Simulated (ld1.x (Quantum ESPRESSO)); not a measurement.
## curium: TM pseudisation with PBE, fully relativistic reference atom.

ld1.x (Quantum ESPRESSO) 7.5 input, shortened:

```
&input
   title='Cm', zed=96., rel=2, dft='PBE', iswitch=3,
   config='[Rn] 5f7 6d1.5 7s1.5 7p0', rel_dist='average'
 /
 &inputp
   pseudotype=2, tm=.true., lloc=0,
   nlcc=.false.
 /
4
6P  2  1   6.00   0.00  2.20  2.20  0.0
6D  3  2   1.50   0.00  4.05  4.05  0.0
5F  4  3   7.00   0.00  1.40  1.40  0.0
7S  1  0   1.50   0.00  3.15  3.15  0.0
 &test
   configts(1)='5f7 6p6 6d1.5 7s1.5 7p0'
 /
```

Open shells are filled in proportion to 2j + 1 (rel_dist='average').

All-electron outer shells of the reference configuration (PBE, scalar-relativistic, ld1.x):

```json
{"shell": "5d", "level (eV)": "-120.65", "outermost node (bohr)": "0.40", "outermost maximum (bohr)": "0.73"}
{"shell": "6s", "level (eV)": "-55.64", "outermost node (bohr)": "0.72", "outermost maximum (bohr)": "1.23"}
{"shell": "6p", "level (eV)": "-25.57", "outermost node (bohr)": "0.82", "outermost maximum (bohr)": "1.49"}
{"shell": "5f", "level (eV)": "-6.40", "outermost node (bohr)": "0.40", "outermost maximum (bohr)": "0.91"}
{"shell": "7s", "level (eV)": "-4.39", "outermost node (bohr)": "1.60", "outermost maximum (bohr)": "3.27"}
{"shell": "6d", "level (eV)": "-1.81", "outermost node (bohr)": "0.98", "outermost maximum (bohr)": "2.28"}
{"shell": "7p", "level (eV)": "-1.08", "outermost node (bohr)": "2.07", "outermost maximum (bohr)": "4.88"}
```

Estimate the cutoffs (Ry, on a coarse ladder) from which the occupation-weighted sum of valence levels, in a spherical-Bessel basis at the reference potential, stays within 10 and 1 mRy of its value at 400 Ry.

140 Ry and 160 Ry.

Does the potential have ghost states?

No extra level below or beside the all-electron valence levels (p1/2, p3/2, d3/2, d5/2, f5/2, f7/2, s tested).

Which valence shell sets the plane-wave cutoff?

5f: its level needs 140 Ry to come within 1 mRy, against 35 Ry for 6p.

Tests: 5f7 6p6 6d1 7s2 7p0; 5f7 6p6 6d1 7s1 7p0; 5f7 6p6 6d1 7s0 7p0; 5f7 6p6 6d0 7s2 7p1; 5f7 6p6 6d1 7s1 7p1; 5f7 6p6 6d1 7s0 7p2; 5f7 6p6 6d2 7s1 7p0. Which has the largest error in its energy relative to the reference configuration, and how large is it?

5f7 6p6 6d1 7s0 7p2, with -738 meV (all-electron minus pseudo) on +5.90 eV.

Cost: the run behind this took 4.5 s of wall time on one thread (processor not recorded).
